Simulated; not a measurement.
Kinetic energies: the exact non-interacting value of the Kohn-Sham orbitals and orbital-free approximations, in hartree. Species: Hf4+ [Xe] 4f14; Ga19+ [Ne] 3s2; H 1s1. All-electron calculation, non-relativistic Kohn-Sham, exchange-only PBE, spin-polarised, spherical densities, point nucleus. Program: a radial shooting solver on a logarithmic mesh with Libxc functionals. Every spin shell is full or empty, so the densities are truly spherical. Functionals are evaluated on that one density, not self-consistently.

functional,Hf4+,Ga19+,H
exact,14318.0,1722.47,0.494320
Thomas-Fermi,13626,1606.6,0.44848
von Weizsacker,5259.8,965.08,0.49432
TF + vW/9,14210,1713.8,0.50340
TF + vW/5,14678,1799.6,0.54734
LC94,14313,1726.0,0.50136
APBEK,14317,1727.8,0.50079
revAPBEK,14338,1733.1,0.50520
Perdew 92,14212,1714.0,0.50351
Thakkar,14203,1720.5,0.50256
Pearson,14186,1699.7,0.47881
LKT,16686,2202.1,0.79734
PG1,16164,2109.3,0.76039
DePristo-Kress,14283,1724.3,0.50261
Ernzerhof,14242,1723.7,0.52098

Cost: 3 timed runs behind this needed 0.09 to 0.37 s of wall time each, on one thread (processor not recorded).
